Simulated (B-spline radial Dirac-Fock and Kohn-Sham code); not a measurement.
Level of theory: relaxed Dirac-Fock hole states (ΔSCF) with Breit and QED corrections and a finite nucleus; a B-spline atomic structure program. Free neutral atoms.

Question: Order these X-ray lines by photon energy, lowest first.
A. Fm Lγ2
B. Bk Lγ4
C. Bk Lγ6
D. Kr Kβ1
E. Rn Lγ2
F. Pa Lα2

Answer: F (13120.1 eV), D (14109.1 eV), E (17100.1 eV), C (24235.3 eV), B (25016.0 eV), A (25825.3 eV).

Values without a named source are computed, but for edge energies of neutral atoms, which are taken from tables.
